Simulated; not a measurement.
Reactions of CH7AlGe, SMILES `[AlH2][CH2][GeH3]`.

Program: an electronic-structure code. Geometries: PBE0-D4/def2-TZVP. ΔE: electronic, gas phase. CBS: MP2 limit from def2 TZ/QZ plus the TZ coupled-cluster correction, frozen cores. This one scheme is used for every species. For Ge outer-core shells are correlated without core-valence functions, which leaves a few kJ/mol of doubt a bond. Scalar relativity is left out up to krypton. Each species was taken in one conformer, which may not be the lowest. Close contacts that the SMILES don't draw, and that count in the energies: S···Al 2.50 Å in `C[Si](O)([AlH2])S`; S···Al 2.50 Å in `[AlH2][O]CS[SiH3]`.

(1) Order these by ΔE at CCSD(T)/CBS, lowest first. (Best estimate.)
A. `[AlH2][CH2][GeH3]` + `C[Si](O)([AlH2])S` → `C[Si](O)([AlH2])[AlH2]` + `S[CH2][GeH3]`
B. `[AlH2][CH2][GeH3]` + `N[SiH2]F` → `F[SiH2][NH][AlH2]` + `[CH3][GeH3]`
C. `[AlH2][CH2][GeH3]` + `CCCCl` → `C[CH]([AlH2])CCl` + `[CH3][GeH3]`
D. `[AlH2][CH2][GeH3]` + `BO` → `BO[CH2][AlH2]` + GeH₄
E. `[AlH2][CH2][GeH3]` + `C=C(F)NC` → `C=C(F)[NH][AlH2]` + `C[CH2][GeH3]`
F. `[AlH2][CH2][GeH3]` + `CC(=O)OC(C)C` → `CC(=O)[O][GeH3]` + `CC(C)[CH2][AlH2]`
G. `[AlH2][CH2][GeH3]` + `OCS[SiH3]` → `[AlH2][O]CS[SiH3]` + `[CH3][GeH3]`

Largest T1 diagnostic: 0.014, for `CC(=O)[O][GeH3]`.

Answers

(1) G (-152.6 kJ/mol), E (-121.4 kJ/mol), B (-97.9 kJ/mol), F (-42.3 kJ/mol), C (+28.2 kJ/mol), D (+112.2 kJ/mol), A (+166.8 kJ/mol).

Wall-clock times of runs on species here (5 to 17 atoms): PBE0-D4/def2-TZVP relaxation (20 runs), 2.5 s to 2.8 min each on 2 to 4 threads, plus one NVIDIA H100 GPU for one of the runs; PBE0-D4/def2-TZVP vibrational analysis (15 runs), 13 s to 8.3 min each on 2 to 4 threads. They ran on various AMD EPYC, Arm Neoverse and Intel Xeon processors (where recorded). Some hosts and some GPUs were shared with other jobs. The program was a development build.
